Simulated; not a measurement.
The gradient vanishes at this geometry of [Zn(OH)]+ (point group Cs).

```xyz
3

Zn    -1.0792    -0.8480    -0.9354
O      0.4628    -0.0492     0.3532
H      0.6164     0.8973     0.5823
```
Charge +1, spin multiplicity 3.

Q: Is this stationary point a minimum or a saddle point for CAM-B3LYP/def2-TZVP, unrestricted as run? Give the evidence from the Hessian.

A: Minimum. Harmonic wavenumbers (cm⁻¹): 278, 472, 3593. At this level the state lies 31.3 kcal/mol above the end found at multiplicity 1. At this point <S²> = 2.00.
